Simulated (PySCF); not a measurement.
- PBE0/pcSseg-1 with gauge-including orbitals
- GFN2-xTB structure
- code: PySCF 2.14.0 with density-fitted response routines
- one computed conformer, no solvent model, non-relativistic, one averaged value for each set of equivalent atoms

Referencing at the same level of theory: 1H, 13C against TMS. Shifts are as computed. Against solution values, carbons near 30 ppm lie about +3 ppm off and those near 130 ppm about +5 ppm. Of 1211 compounds with measured shifts, 218 miss one by over three times the rms of a fit or turn the order of signals round; such compounds aren't used in these exercises. OH and NH positions are gas-phase values without hydrogen bonding to other molecules.

**Question.** Order these molecules by the shift of their most deshielded carbon, lowest δ first.
A. CC1=CC=C[P@H]1=O
B. CC(C)(C)O[SiH3]
C. C#C[P@@]1(=O)C[C@@H]1C
D. CC1([Si](N)(N)[SiH3])CC1

**Answer.** D (24.0 ppm, methyl carbon), B (72.2 ppm, fully substituted sp3 carbon bonded to O), C (98.5 ppm, terminal alkyne carbon), A (152.0 ppm, fully substituted alkene carbon).

**Question.** Order these molecules by the shift of their most deshielded carbon-bound hydrogen, lowest δ first.
A. CC1=CC=C[P@H]1=O
B. C#C[P@@]1(=O)C[C@@H]1C
C. CC(C)(C)O[SiH3]

**Answer.** C (1.32 ppm, hydrogen on a methyl carbon), B (2.44 ppm, hydrogen on a terminal alkyne carbon), A (6.89 ppm, hydrogen on an alkene CH).

**Question.** How many 13C and 1H signals does each give (equivalence by symmetry and fast rotation, but not about amide C–N or C=N bonds)? `CC1=CC=C[P@H]1=O`, `CC(C)(C)O[SiH3]`, `C#C[P@@]1(=O)C[C@@H]1C`, `CC1([Si](N)(N)[SiH3])CC1`

**Answer.** CC1=CC=C[P@H]1=O: 5 C, 5 H; CC(C)(C)O[SiH3]: 2 C, 2 H; C#C[P@@]1(=O)C[C@@H]1C: 5 C, 5 H; CC1([Si](N)(N)[SiH3])CC1: 3 C, 5 H.

Timing: 4 timed runs behind this (PBE0/pcSseg-1 NMR shielding; inputs of 14 to 22 atoms) took 30 to 84 s of wall time each, on one thread of Arm Neoverse N1 or Arm Neoverse V1 (where recorded). Some hosts were shared, so the times are rough.
